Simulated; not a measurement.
Results of a calculation; reference values are marked as such.
All-electron atom: Sg IV in [Rn] 5f14 6d2 7s1 (not the ground configuration). Code: a radial shooting solver on a logarithmic mesh with Libxc functionals. Model: Dirac Kohn-Sham, LDA (Slater exchange, Perdew-Wang correlation), spin-unpolarised, spherical densities, point nucleus; open shells fill j = l - 1/2 first. Some entries of the table are withheld. Estimate them.

orbital  occ.  eigenvalue (eV)  r(max) (bohr)
1s1/2       2        -165850.0       0.006030
2s1/2       2        -32843.29        0.03830
2p1/2       2              (1)        0.02594
2p3/2       4              (2)        0.03694
3s1/2       2        -8671.790            (3)
3p1/2       2              (4)         0.1004
3p3/2       4              (5)         0.1219
3d3/2       4        -5590.195        0.09254
3d5/2       6        -5243.570        0.09794
4s1/2       2        -2412.117         0.2426
4p1/2       2        -2190.477         0.2376
4p3/2       4        -1658.992         0.2776
4d3/2       4        -1326.037         0.2637
4d5/2       6        -1235.816         0.2743
4f5/2       6        -797.0235         0.2261
4f7/2       8        -771.1271         0.2306
5s1/2       2        -607.9257         0.4875
5p1/2       2              (6)         0.4951
5p3/2       4              (7)         0.5727
5d3/2       4        -234.1322         0.5984
5d5/2       6        -213.0603         0.6216
6s1/2       2        -120.3933         0.9977
6p1/2       2         -89.9683          1.065
6p3/2       4         -64.2315          1.272
5f5/2       6         -60.9420         0.6981
5f7/2       8         -57.2217         0.7128
6d3/2       2         -31.7279          1.603
7s1/2       1         -31.0644          2.307
6d5/2       0         -29.7673          1.690

Answer. 
(1) 2p1/2 eigenvalue (eV): -31779.10
(2) 2p3/2 eigenvalue (eV): -23791.27
(3) 3s1/2 r(max) (bohr): 0.1095
(4) 3p1/2 eigenvalue (eV): -8195.188
(5) 3p3/2 eigenvalue (eV): -6287.504
(6) 5p1/2 eigenvalue (eV): -513.5835
(7) 5p3/2 eigenvalue (eV): -367.8177

The run behind this took 0.22 s on one thread (processor not recorded).
